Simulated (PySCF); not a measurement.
A side-by-side comparison of computed properties.

First species: 2-pentanol, C5H12O.
SMILES: `CCC[C@@H](C)O`

Second species: C₆H₈N (charge +1).
SMILES with atom numbers: `[NH3+:1][c:2]1[cH:3][cH:4][cH:5][cH:6][cH:7]1` (hydrogens: H8, H9, H10 on N1; H11 on C3; H12 on C4; H13 on C5; H14 on C6; H15 on C7)

Cartesian coordinates in Å at the PBE0-D3(BJ)/def2-SVP level; atoms count from 1:
```
atom  x, y, z in Å
N1    -2.1567   -0.1000    0.2408
C2    -0.6919   -0.0301    0.0680
C3    -0.0227   -1.1528   -0.4009
C4     1.3615   -1.0800   -0.5501
C5     2.0383    0.0956   -0.2313
C6     1.3402    1.2088    0.2385
C7    -0.0427    1.1555    0.3930
H8    -2.6359    0.6795   -0.2314
H9    -2.5355   -0.9711   -0.1522
H10   -2.4303   -0.0700    1.2338
H11   -0.5561   -2.0743   -0.6512
H12    1.9085   -1.9492   -0.9198
H13    3.1223    0.1468   -0.3513
H14    1.8733    2.1286    0.4861
H15   -0.5911    2.0271    0.7608
```

Levels: CAM-B3LYP/def2-SVPD for HOMO energy, LUMO energy, HOMO–LUMO gap, static isotropic polarisability and electronic spatial extent ⟨r²⟩ about the centre of nuclear charge; TDDFT CAM-B3LYP/def2-SVPD for lowest singlet excitation; TDA CAM-B3LYP/def2-SVPD for lowest triplet excitation (Tamm–Dancoff); ΔSCF CAM-B3LYP/def2-SVPD for vertical ionisation energy; PBE0-D3(BJ)/def2-SVP for rotational constant A and rotational constant C. Geometries: PBE0-D3(BJ)/def2-SVP. All species are isolated and taken at one optimised geometry, non-relativistic unless stated. Electronic properties by PySCF.

Dipoles, sizes and rotational constants follow the conformer. The torsions of the flexible species, by atom-mapped SMILES:
- `[CH3:1][CH2:2][CH2:3][C@@H:4]([CH3:5])[OH:6]`: C1–C2–C3–C4 180°, C2–C3–C4–C5 178°, H–O6–C4–C3 176°

(1) Which has the higher S1 energy?

(2) Which of the two has the higher vertical ionisation energy, and by how much?

(3) Which of the two has the higher HOMO energy, and by how much?

(4) Which has the higher ⟨r²⟩?

(5) Which has the higher rotational constant C?

(6) Which has the higher static isotropic polarisability?

(7) Which of the two has the higher T1 energy, and by how much?

(8) Which has the higher LUMO energy?

Results:

(1) The first: 6.99 eV against 5.50 eV, a difference of 1.49 eV.

(2) The second: 13.85 eV against 10.28 eV, a difference of 3.57 eV.

(3) The first: -9.33 eV against -13.06 eV, a difference of 3.73 eV.

(4) The first: 851 bohr² against 691 bohr², a difference of 160 bohr².

(5) The second: 1.724 GHz against 1.521 GHz, a difference of 0.203 GHz.

(6) The second: 70.8 au against 68.7 au, a difference of 2.1 au.

(7) The first: 6.70 eV against 4.11 eV, a difference of 2.59 eV.

(8) The first: 1.18 eV against -4.01 eV, a difference of 5.19 eV.

On the first: The polarisability is 10.18 Å³ as a volume (1 au = 0.148185 Å³), or 1.37 au for each of the 50 electrons. S1 lies 3.52 eV below the HOMO–LUMO gap; its leading configuration is HOMO→LUMO, weight 0.84.

On the second: The ΔSCF ionisation energy exceeds −ε(HOMO) by 0.79 eV with CAM-B3LYP. S1 lies 3.55 eV below the HOMO–LUMO gap; its leading configuration is HOMO→LUMO+1, weight 0.41, beside HOMO−1→LUMO+2, weight 0.31.

Wall times with 15 to 18 atoms in the input: PBE0-D3(BJ)/def2-SVP geometry optimisation (2 runs), 21 to 29 s each; TDDFT CAM-B3LYP/def2-SVPD (2 runs), 2.9 min each. They ran on one thread of Intel Xeon 6975P-C (where recorded). Each time covers all that its run computed. Some hosts were shared with other jobs.
